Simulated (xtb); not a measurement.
C3H6NO, charge -1, singlet, geometry from GFN2-xTB (a state made from the parent by changing its charge); xtb 6.7.1 with GFN2-xTB with ALPB(water).

This input is right and runs as meant.

Here is a job for xtb.
```
$ xtb mol.xyz --gfn 2 --chrg -1 --uhf 0 --alpb water --json

# file mol.xyz
11

C      1.68678221     0.21314574     0.65916196
N      0.86604751     0.17831279    -0.50906483
C     -0.41382193    -0.03249185    -0.40533922
C     -1.05535218    -0.24901180     1.01067018
O     -1.19631131    -0.07727403    -1.37673486
H      2.71967442     0.40255005     0.33823594
H      1.41786124     1.01337408     1.37726262
H      1.69410002    -0.73363008     1.23528212
H     -2.12635481    -0.40896430     0.89505727
H     -0.88923513     0.62520468     1.64312005
H     -0.61353639    -1.11838423     1.50141710
```

It converges to -16.76245 Eh.

Edit:
```diff
-$ xtb mol.xyz --gfn 2 --chrg -1 --uhf 0 --alpb water --json
+$ xtb mol.xyz --gfn 2 --chrg -1 --uhf 1 --alpb water --json
```

### Question
What does the program do after this edit?

### Answer
--uhf was given the multiplicity, not the number of unpaired electrons. The program accepts it and gives the same energy as the correct input, -16.76245 Eh, so here the slip does no harm.

Edit:
```diff
-$ xtb mol.xyz --gfn 2 --chrg -1 --uhf 0 --alpb water --json
+$ xtb mol.xyz --gfn 2 --chrg -1 --uhf 0 --alpb acetonitrie --json
```

### Question
What does the program do after this edit?

### Answer
The solvent name is misspelt. The program stops before any SCF cycle: `-1- solv_model_loadInternalParam: solvent: 'acetonitrie' is not parametrized`.

Edit:
```diff
-$ xtb mol.xyz --gfn 2 --chrg -1 --uhf 0 --alpb water --json
+$ xtb mol.xyz --gfn 2 --alpb water --json
+# file .CHRG
+0
+
```

### Question
Predict the outcome of the edited job.

### Answer
A .CHRG file left from another job sets the charge, as no --chrg was typed. The run ends without an error, but with the wrong result: -16.40564 Eh against -16.76245 Eh for the correct input (223.9 kcal/mol). Signs: gap 4.93 eV in place of 4.81 eV; gradient norm 0.059 Eh/bohr in place of 0.034 Eh/bohr.

Edit:
```diff
-H      2.71967442     0.40255005     0.33823594
+H     2,71967442    0.40255005    0.33823594
```

### Question
What happens when this is run?

### Answer
A coordinate of atom 6 has a decimal comma. The run ends without an error, but with the wrong result: -15.59387 Eh against -16.76245 Eh for the correct input (733.3 kcal/mol). Signs: gap 4.74 eV in place of 4.81 eV; gradient norm 5.803 Eh/bohr in place of 0.034 Eh/bohr.
